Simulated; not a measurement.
Cost and result up the ladder for B2O4H2 (the lowest singlet isomer of a short search) (8 atoms). The state is a singlet with charge 0. Geometry: PBE0-D4/def2-SVP.

```xyz
8

B    -0.337    0.159   -0.617
B     0.262   -0.657    1.303
O    -1.020    0.402   -1.745
O     1.235    0.251    0.974
O    -0.716   -0.741    0.355
O     0.850    0.794   -0.290
H    -0.607    1.063   -2.310
H     0.332   -1.271    2.328
```

The program on 4 threads of Intel Xeon Platinum 8259CL on a shared host. Times are rough, and most runs start from the orbitals of an earlier one. r2SCAN0-D4/def2-TZVP serves as the yardstick here, not as an exact answer. Differences are given only for rows in sets of like size (and for xTB, whose basis is part of the method), since another set adds its own error. Binding counts from free atoms at the same level (B doublet, O triplet, H doublet; other spins of the atoms weren't run), without zero-point energy or a counterpoise term.

B3LYP takes the VWN-RPA correlation. Correlated methods freeze 6 core orbitals. The structure holds one bond between oxygen atoms, so isomers without such links may lie far lower. The structure comes from a short search, and lower isomers may exist.

Correlated methods converge slowly with the basis.

```json
{"level": "HF/6-31G", "functions": "58", "wall time": "0.25 s"}
{"level": "PBE-D4/def2-SVP", "functions": "94", "wall time": "0.65 s"}
{"level": "B3LYP-D4/6-31G", "functions": "58", "wall time": "0.65 s"}
{"level": "LDA (SPW92)/def2-TZVP", "functions": "198", "wall time": "0.85 s"}
{"level": "HF/def2-TZVP", "functions": "198", "wall time": "1 s"}
{"level": "BLYP-D4/def2-TZVP", "functions": "198", "wall time": "1.4 s"}
{"level": "PBE0-D4/def2-TZVP", "functions": "198", "wall time": "1.8 s"}
{"level": "BHLYP-D4/def2-TZVP", "functions": "198", "wall time": "1.8 s"}
{"level": "PBE-D4/def2-TZVPD", "functions": "252", "wall time": "1.9 s"}
{"level": "r2SCAN0-D4/def2-TZVP", "functions": "198", "wall time": "2.6 s"}
{"level": "r2SCAN-D4/def2-TZVP (with forces)", "functions": "198", "wall time": "2.6 s"}
{"level": "PBE0-D4/def2-TZVPD", "functions": "252", "wall time": "2.7 s"}
{"level": "r2SCAN-D4/def2-TZVPD", "functions": "252", "wall time": "3.1 s"}
{"level": "CCSD(T)/def2-TZVPP", "functions": "214", "wall time": "61 s"}
```

Q: Estimate what each level gives for the binding energy per atom (eV).

A: 
```tsv
level	binding energy per atom (eV)	difference from r2SCAN0-D4/def2-TZVP (eV)
HF/6-31G	2.72	–
PBE-D4/def2-SVP	5.06	–
B3LYP-D4/6-31G	4.35	–
LDA (SPW92)/def2-TZVP	5.70	1.03
HF/def2-TZVP	3.28	-1.39
BLYP-D4/def2-TZVP	4.82	0.16
PBE0-D4/def2-TZVP	4.77	0.11
BHLYP-D4/def2-TZVP	4.51	-0.16
PBE-D4/def2-TZVPD	4.96	0.29
r2SCAN0-D4/def2-TZVP	4.66	0.00
r2SCAN-D4/def2-TZVP (with forces)	4.83	0.16
PBE0-D4/def2-TZVPD	4.77	0.11
r2SCAN-D4/def2-TZVPD	4.82	0.16
CCSD(T)/def2-TZVPP	4.62	-0.04
```
